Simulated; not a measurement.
The numbers below are computed, except where a source is named.
All-electron atom: the protactinium ion Pa3+ in [Hg] 5f2 6p5.75 6f0.25 (fractional occupations, a model configuration).

Code: a radial shooting solver on a logarithmic mesh with Libxc functionals. Model: scalar-relativistic Kohn-Sham, LDA (Slater exchange, Perdew-Wang correlation), spin-polarised, spherical densities, point nucleus; open shells are filled with parallel spins first (spin-orbit coupling, left out, can overturn this in heavy ions).

Energy parts (eV):
total: -739893.81
kinetic: 867102.71
electron-nucleus: -1868717.77
Hartree: 273924.51
exchange-correlation: -12203.27

Orbitals (lengths in bohr, moments of r in powers of bohr):
orbital  occ.  eigenvalue (eV)   <1/r>
1s up       1        -112994.8   120.6
1s down     1        -112994.8   120.6
2s up       1        -21059.51   28.39
2s down     1        -21059.50   28.39
2p up       3        -17560.96   23.81
2p down     3        -17560.94   23.81
3s up       1        -5314.198   10.47
3s down     1        -5314.032   10.47
3p up       3        -4340.897   9.177
3p down     3        -4340.726   9.178
3d up       5        -3483.679   8.529
3d down     5        -3483.541   8.529
4s up       1        -1361.072   4.564
4s down     1        -1360.940   4.564
4p up       3        -1043.100   4.021
4p down     3        -1042.978   4.021
4d up       5        -718.9765   3.632
4d down     5        -718.8437   3.632
4f up       7        -373.3984   3.287
4f down     7        -373.2144   3.287
5s up       1        -319.1120   2.049
5s down     1        -318.5094   2.052
5p up       3        -221.3253   1.767
5p down     3        -220.5418   1.770
5d up       5        -117.6855   1.457
5d down     5        -116.6841   1.460
5f up       2         -26.5737  0.8999
5f down     0         -25.4302  0.8959
6s up       1         -70.3355  0.8800
6s down     1         -69.1134  0.8780
6p up       3         -46.3630  0.7127
6p down  2.75         -45.3175  0.7084
6f up    0.25          -9.9480  0.2509
6f down     0          -9.5763  0.2468

The highest occupied level is 6f up at -9.948 eV. The configuration is held as typed, so some empty levels lie below it. Spin moment in Bohr magnetons: 2.5.

Time and hardware: the run behind this took 0.51 s on one thread (processor not recorded).
